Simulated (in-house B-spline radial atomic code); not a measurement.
Response and correlation along the 64-electron series, closed shell [Kr] 4d10 4f14 5s2 (5p1/2)2; the second-order energy is extrapolated in partial waves. Computed with an all-electron radial atomic-structure program (B-spline basis): relativistic RPA and second-order many-body perturbation theory on Dirac-Hartree-Fock.

Closed in jj coupling only.

```
  ion   Z  dipole polarisability (bohr³)  quadrupole polarisability (bohr⁵)  ratio of RPA to uncoupled dipole  second order correlation energy (Eh)  C6 of two such ions (Eh bohr⁶)
Rn22+  86                        0.23046                              0.161                           0.90659                               -4.6407                         0.26156
Fr23+  87                        0.20824                            0.13608                           0.90806                               -4.6447                         0.22545
Ra24+  88                              ?                                  ?                                 ?                                     ?                               ?
Ac25+  89                        0.17111                           0.098432                           0.91064                               -4.6544                         0.16935
Th26+  90                              ?                                  ?                                 ?                                     ?                               ?
Pa27+  91                        0.14165                           0.072247                           0.91288                               -4.6657                         0.12887
```

(1) Fill in the row of Ra24+.

(2) Fill in the row of Th26+.

(3) How fast does the dipole polarisability fall along the series?

Results:

(1) dipole polarisability (bohr³): 0.18857; quadrupole polarisability (bohr⁵): 0.11551; ratio of RPA to uncoupled dipole: 0.9094; second order correlation energy (Eh): -4.6493; C6 of two such ions (Eh bohr⁶): 0.19506.

(2) dipole polarisability (bohr³): 0.15556; quadrupole polarisability (bohr⁵): 0.08419; ratio of RPA to uncoupled dipole: 0.9118; second order correlation energy (Eh): -4.6599; C6 of two such ions (Eh bohr⁶): 0.14751.

(3) From 0.2305 to 0.1417 bohr³; a fit of its logarithm against log Z from Z = 86 to 91 has slope -8.61.

Timing: 6 timed runs behind this took 8.6 to 17 s of wall time each (median 14 s), on one thread (processor not recorded).
